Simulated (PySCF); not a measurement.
# Ionisation energy of Rn(2+) by level of theory

Rn(2+) [Xe] 4f14 5d10 6s2 6p4 (3P) → Rn(3+) [Xe] 4f14 5d10 6s2 6p3 (4S), as a difference of total energies. All numbers are calculated (PySCF 2.14, a scalar-relativistic core potential, in aug-cc-pVTZ-PP with one added diffuse shell each of d, f type with ECP60MDF (6s5p5d3f, 67 functions)). Correlated levels: valence: 5s2 5p6 5d10 frozen. The calculations carry no spin-orbit coupling.

```json
{"method": "UHF", "ionisation energy (eV)": "27.523"}
{"method": "LDA", "ionisation energy (eV)": "29.034"}
{"method": "PBE", "ionisation energy (eV)": "28.665"}
{"method": "PBE0", "ionisation energy (eV)": "28.671"}
{"method": "r2SCAN", "ionisation energy (eV)": "28.596"}
{"method": "MN15", "ionisation energy (eV)": "28.702"}
{"method": "M06-L", "ionisation energy (eV)": "28.480"}
{"method": "CAM-B3LYP", "ionisation energy (eV)": "28.901"}
{"method": "wB97X-V", "ionisation energy (eV)": "28.832"}
{"method": "MP2 (valence)", "ionisation energy (eV)": "28.139"}
{"method": "SCS-MP2 (valence)", "ionisation energy (eV)": "28.201"}
```

How much does correlation contribute at MP2 (valence)?

28.139 − (27.523) = 0.616 eV, measured against UHF.

Spin-orbit coupling is strong in these open shells (close to jj coupling). The scalar numbers leave it out and a first-order estimate fails, so it can dominate the gap to the real levels.

Errors of the correlated levels include the incompleteness of this basis and the frozen core.

For comparison: 29.4 ± 1 eV (semi-empirical (NIST evaluation); NIST Atomic Spectra Database, ionization energies).
